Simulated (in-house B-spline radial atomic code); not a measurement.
## Response and correlation of the oganesson ion Og⁴⁰⁺

Closed shell [Xe] 4f14 5d10. Computed with a B-spline radial code for spherical atoms: Dirac-Hartree-Fock, relativistic RPA (time-dependent Dirac-Hartree-Fock) for the response and second-order many-body perturbation theory for correlation, no-pair Dirac-Coulomb Hamiltonian, finite nucleus.

The configuration is carried over from the isoelectronic series.

Command:
```bash
python run_mb.py task.json out
```
Settings (nuclear radius in fm, box in bohr, cutoff in hartree):
```
basis_form          2
Z                   118
core_configuration  [Xe] 4f14 5d10
rms_radius          6.13519
mass_number         295
speed_of_light      137.036
box_radius          2.307
lmax                7
intervals           55
virtual_cutoff      348100.0
```

Run time, properties included: 27 s on 1 thread of Arm Neoverse V1, on a shared host.

```
multipole (bohr³, bohr⁵, bohr⁷)  uncoupled  coupled RPA
                         dipole    0.10698     0.087183
                     quadrupole   0.019384            ?
                       octupole  0.0066488    0.0070571
```

**Question.** What is the coupled quadrupole polarisability?

**Answer.** 0.019608 atomic units, +1 % against the uncoupled value.

**Question.** Which subshells carry the dipole polarisability?

**Answer.** 5d5/2 57.6 %, 5d3/2 34.5 %, 5p3/2 4.4 %.

**Question.** What does the dipole shielding factor come to?

**Answer.** The dipole shielding factor is 0.664, against the exact N/Z = 78/118 = 0.661 of the non-relativistic theorem.

Dipole polarisability at imaginary frequency:

```
u (Eh)  α(iu) (bohr³)
     0        0.08718
  5.25        0.07412
  13.1         0.0442
  26.3        0.02118
  39.4        0.01293
  52.5       0.008968
  78.8        0.00519
   105       0.003426
   131       0.002443
   184       0.001413
   263      0.0007699
   394      0.0003762
   525      0.0002227
   788      0.0001041
  1310      3.924e-05
  2630      1.001e-05
```

**Question.** What dispersion coefficients follow for two such ions (the dispersion part alone)?

**Answer.** C6 = (3/π)∫α(iu)²du = 0.0796 hartree·bohr⁶ and C8 = 0.1044 hartree·bohr⁸.

Lowest J = 1 odd-parity excitations:

| energy (eV) | oscillator strength | leading channel | weight |
| --- | --- | --- | --- |
| 227.04 | 0.00155 | 5d5/2 → f5/2 | 0.947 |
| 257.95 | 1.03 | 5d5/2 → f7/2 | 0.695 |
| 312.46 | 6.71 | 5d3/2 → f5/2 | 0.79 |
| 396.6 | 1.62 | 5d3/2 → p1/2 | 0.995 |
| 486.61 | 1.42 | 5d5/2 → p3/2 | 0.981 |
| 537.09 | 0.235 | 5d3/2 → p3/2 | 0.559 |
| 541.68 | 1.11 | 5p3/2 → s1/2 | 0.556 |
| 714.15 | 0.00273 | 5d5/2 → f5/2 | 0.956 |

Second-order correlation energy by the highest angular momentum of the excited pair (hartree): s -0.07379, p -0.4127, d -0.8013, f -1.756, g -1.733, h -0.6196, i -0.2863, k -0.1443.

**Question.** What is the second-order correlation energy at the partial-wave limit?

**Answer.** The listed waves sum to -5.8269 hartree; extrapolating the increments as (l + 1/2)⁻⁴ gives -6.1218 hartree, -2.14 eV per electron.
